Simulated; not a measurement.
Nudged elastic band run: CH₄F₂Ge

Input file:

```yaml
crystal:
  periodic: [false, false, false]
  atoms:
    - { symbol: Ge, position_ang: [0.232344, -0.041044, 0.467119] }
    - { symbol: H, position_ang: [-0.409378, -0.28106, 1.850564] }
    - { symbol: C, position_ang: [2.154795, 0.024749, 0.23311] }
    - { symbol: H, position_ang: [2.604831, -0.936218, 0.543744] }
    - { symbol: H, position_ang: [2.373644, 0.205561, -0.835321] }
    - { symbol: H, position_ang: [2.579915, 0.845283, 0.840135] }
    - { symbol: F, position_ang: [-0.453457, 1.471325, -0.150448] }
    - { symbol: F, position_ang: [-0.415094, -1.288596, -0.611502] }
basis:
  gaussian: { orbitals: def2-SVPD }
hamiltonian:
  xc: pbe
neb:
  order_check: false
  images: 7
  f_tol: 0.05
  max_iterations: 60
  final_atoms:
    - { symbol: Ge, position_ang: [-1.07494083, -0.11269936, 0.16977821] }
    - { symbol: H, position_ang: [1.62585238, 0.11541922, 1.74339528] }
    - { symbol: C, position_ang: [2.22023168, 0.08723633, 0.81016315] }
    - { symbol: H, position_ang: [2.04744326, -0.86356578, 0.27428758] }
    - { symbol: H, position_ang: [1.95188514, 0.93894906, 0.15921538] }
    - { symbol: H, position_ang: [3.2892118, 0.16099537, 1.07747086] }
    - { symbol: F, position_ang: [-0.76137274, 1.18184961, -1.03156158] }
    - { symbol: F, position_ang: [-0.6307107, -1.50818445, -0.86534788] }
  initial_path:
    images:
      - { positions_ang: [[0.232344, -0.041044, 0.467119], [-0.409378, -0.28106, 1.850564], [2.154795, 0.024749, 0.23311], [2.604831, -0.936218, 0.543744], [2.373644, 0.205561, -0.835321], [2.579915, 0.845283, 0.840135], [-0.453457, 1.471325, -0.150448], [-0.415094, -1.288596, -0.611502]] }
      - { positions_ang: [[0.1736053, -0.03534358, 0.35295165], [-0.08485496, -0.21167946, 1.76700623], [2.13706269, 0.02276182, 0.31692636], [2.56559674, -0.95803511, 0.51696131], [2.30875049, 0.29046787, -0.72832474], [2.61842858, 0.7705564, 0.95399396], [-0.54565502, 1.43828276, -0.24808987], [-0.50533382, -1.31701068, -0.59402389]] }
      - { positions_ang: [[0.11486659, -0.02964316, 0.23878431], [0.23966809, -0.14229893, 1.68344846], [2.11933038, 0.02077463, 0.40074272], [2.52636247, -0.97985222, 0.49017861], [2.24385698, 0.37537474, -0.62132849], [2.65694216, 0.69582979, 1.06785291], [-0.63785303, 1.40524051, -0.34573174], [-0.59557365, -1.34542536, -0.57654578]] }
      - { positions_ang: [[0.05612789, -0.02394274, 0.12461696], [0.56419113, -0.07291839, 1.59989069], [2.10159807, 0.01878745, 0.48455908], [2.48712821, -1.00166933, 0.46339592], [2.17896347, 0.4602816, -0.51433223], [2.69545575, 0.62110319, 1.18171187], [-0.73005105, 1.37219827, -0.44337361], [-0.68581347, -1.37384004, -0.55906767]] }
      - { positions_ang: [[-0.00261081, -0.01824232, 0.01044961], [0.88871417, -0.00353786, 1.51633291], [2.08386576, 0.01680026, 0.56837544], [2.44789394, -1.02348644, 0.43661323], [2.11406996, 0.54518847, -0.40733598], [2.73396933, 0.54637659, 1.29557082], [-0.82224906, 1.33915602, -0.54101549], [-0.77605329, -1.40225472, -0.54158956]] }
      - { positions_ang: [[-0.27069332, -0.04185658, 0.05028176], [1.07299873, 0.02620141, 1.57309851], [2.11795724, 0.03440928, 0.62882237], [2.34778127, -0.98350628, 0.39603182], [2.07352376, 0.64362862, -0.26569814], [2.87277995, 0.45003128, 1.24104583], [-0.80702998, 1.29982942, -0.66365201], [-0.73971765, -1.42873715, -0.62252914]] }
      - { positions_ang: [[-0.53877582, -0.06547084, 0.09011391], [1.25728328, 0.05594068, 1.6298641], [2.15204872, 0.0520183, 0.68926929], [2.2476686, -0.94352611, 0.35545041], [2.03297755, 0.74206877, -0.1240603], [3.01159057, 0.35368598, 1.18652084], [-0.7918109, 1.26050281, -0.78628853], [-0.703382, -1.45521959, -0.70346872]] }
      - { positions_ang: [[-0.80685833, -0.0890851, 0.12994606], [1.44156783, 0.08567995, 1.68662969], [2.1861402, 0.06962732, 0.74971622], [2.14755593, -0.90354595, 0.314869], [1.99243135, 0.84050892, 0.01757754], [3.15040118, 0.25734067, 1.13199585], [-0.77659182, 1.22117621, -0.90892505], [-0.66704635, -1.48170202, -0.7844083]] }
      - { positions_ang: [[-1.07494083, -0.11269936, 0.16977821], [1.62585238, 0.11541922, 1.74339528], [2.22023168, 0.08723633, 0.81016315], [2.04744326, -0.86356578, 0.27428758], [1.95188514, 0.93894906, 0.15921538], [3.2892118, 0.16099537, 1.07747086], [-0.76137274, 1.18184961, -1.03156158], [-0.6307107, -1.50818445, -0.86534788]] }
```

Command:

```bash
$ dft run input.yaml --threads 4 --pin off --max-ram 5120MiB --backend cpu --events-out ev --progress --plain --runs-dir out
```

Output, in part (warnings, iteration lines, the closing report on the highest movable image, with atoms numbered from 0):

```
NEB end point (image 0): max|allowed force component| = 1.473e-2 eV/Å (the criterion of neb.relax_end_points is 1.000e-2)
NEB end point (image 8): max|allowed force component| = 6.761e-3 eV/Å (the criterion of neb.relax_end_points is 1.000e-2)
NEB iter   1: max|band force component| = 8.846e0 eV/Å  barrier→ = 5.8240 eV  barrier← = 5.8000 eV  Δτ_max = 0.1970 Å  (324 SCF iters)
NEB iter   2: max|band force component| = 4.909e0 eV/Å  barrier→ = 4.1846 eV  barrier← = 4.1605 eV  Δτ_max = 0.2000 Å  (252 SCF iters)
NEB iter   3: max|band force component| = 2.062e0 eV/Å  barrier→ = 3.5118 eV  barrier← = 3.4878 eV  Δτ_max = 0.2000 Å  (226 SCF iters)
NEB iter   4: max|band force component| = 1.872e0 eV/Å  barrier→ = 3.1617 eV  barrier← = 3.1376 eV  Δτ_max = 0.2000 Å  (237 SCF iters)
NEB iter   5: max|band force component| = 2.813e0 eV/Å  barrier→ = 2.5700 eV  barrier← = 2.5460 eV  Δτ_max = 0.1020 Å  (237 SCF iters)
NEB iter   6: max|band force component| = 1.300e0 eV/Å  barrier→ = 2.5040 eV  barrier← = 2.4799 eV  Δτ_max = 0.0960 Å  (209 SCF iters)
NEB iter   7: max|band force component| = 7.371e-1 eV/Å  barrier→ = 2.5382 eV  barrier← = 2.5142 eV  Δτ_max = 0.0320 Å  (209 SCF iters)
NEB iter   8: max|band force component| = 2.102e0 eV/Å  barrier→ = 2.5306 eV  barrier← = 2.5065 eV  CI = image 3  Δτ_max = 0.1986 Å  (211 SCF iters)
NEB iter   9: max|band force component| = 3.139e0 eV/Å  barrier→ = 2.6009 eV  barrier← = 2.5769 eV  CI = image 3  Δτ_max = 0.2000 Å  (223 SCF iters)
NEB iter  10: max|band force component| = 1.856e0 eV/Å  barrier→ = 3.1623 eV  barrier← = 3.1382 eV  CI = image 3  Δτ_max = 0.2000 Å  (227 SCF iters)
NEB iter  11: max|band force component| = 1.372e0 eV/Å  barrier→ = 3.1322 eV  barrier← = 3.1081 eV  CI = image 3  Δτ_max = 0.1706 Å  (236 SCF iters)
NEB iter  12: max|band force component| = 5.105e-1 eV/Å  barrier→ = 3.0276 eV  barrier← = 3.0035 eV  CI = image 3  Δτ_max = 0.0624 Å  (216 SCF iters)
NEB iter  13: max|band force component| = 1.785e-1 eV/Å  barrier→ = 3.0059 eV  barrier← = 2.9819 eV  CI = image 3  Δτ_max = 0.0265 Å  (210 SCF iters)
NEB iter  14: max|band force component| = 9.201e-2 eV/Å  barrier→ = 3.0029 eV  barrier← = 2.9789 eV  CI = image 3  Δτ_max = 0.0279 Å  (205 SCF iters)
NEB iter  15: max|band force component| = 4.569e-2 eV/Å  barrier→ = 3.0018 eV  barrier← = 2.9778 eV  CI = image 3  Δτ_max = 0.0000 Å  (416 SCF iters)
Total energy: -63026.62311417 eV, -2316.1856784661 hartree
Atom 0 at    -0.213968     0.001581     0.455757 Å, force    -0.019057    -0.014655     0.009972 eV/Å
Atom 1 at     0.695451     0.138687     1.684299 Å, force     0.024673     0.010736     0.005029 eV/Å
Atom 2 at     1.989146     0.014482     0.412512 Å, force    -0.050008    -0.007686    -0.008101 eV/Å
Atom 3 at     2.232732    -1.016857     0.097066 Å, force     0.007963    -0.011447     0.003584 eV/Å
Atom 4 at     2.126939     0.769799    -0.386475 Å, force     0.012846     0.012591     0.008139 eV/Å
Atom 5 at     2.596811     0.298936     1.294170 Å, force     0.020210     0.001955     0.005230 eV/Å
Atom 6 at    -0.395757     1.291636    -0.744928 Å, force    -0.002707     0.019418    -0.016134 eV/Å
Atom 7 at    -0.363753    -1.498263    -0.475000 Å, force     0.006079    -0.010912    -0.007718 eV/Å
Dipole moment:     0.319535     0.057247     0.520667 e Å
```

It converged. Neighbouring images differ by up to 2.4 eV, so the band resolves the path poorly. A vibrational analysis at the climbing image gives one clearly imaginary mode, 1255i cm⁻¹: a first-order saddle point. The orbitals stay closed-shell, which can raise the energy where a bond breaks towards radicals; this wasn't checked here.

Final band (atoms are numbered from 1 in the order of the input):

| image | path coordinate (Å) | energy (kcal/mol) | Ge1–H2 (Å) | Ge1–C3 (Å) | H2–C3 (Å) |
| --- | --- | --- | --- | --- | --- |
| 0 | 0.00 | 0.0 | 1.54 | 1.94 | 3.05 |
| 1 | 0.80 | 0.3 | 1.54 | 1.94 | 3.04 |
| 2 | 1.61 | 13.6 | 1.52 | 1.92 | 2.53 |
| 3 | 2.41 | 69.2 | 1.53 | 2.20 | 1.82 |
| 4 | 2.87 | 36.5 | 1.72 | 2.43 | 1.39 |
| 5 | 3.32 | 5.0 | 2.07 | 2.78 | 1.13 |
| 6 | 3.78 | 1.2 | 2.47 | 3.13 | 1.11 |
| 7 | 4.23 | 0.6 | 2.84 | 3.32 | 1.11 |
| 8 | 4.69 | 0.6 | 3.13 | 3.36 | 1.11 |

Run time: 77 s on 4 threads of Intel(R) Xeon(R) 6975P-C (Granite Rapids), on a shared host, peak memory 0.2 GiB.
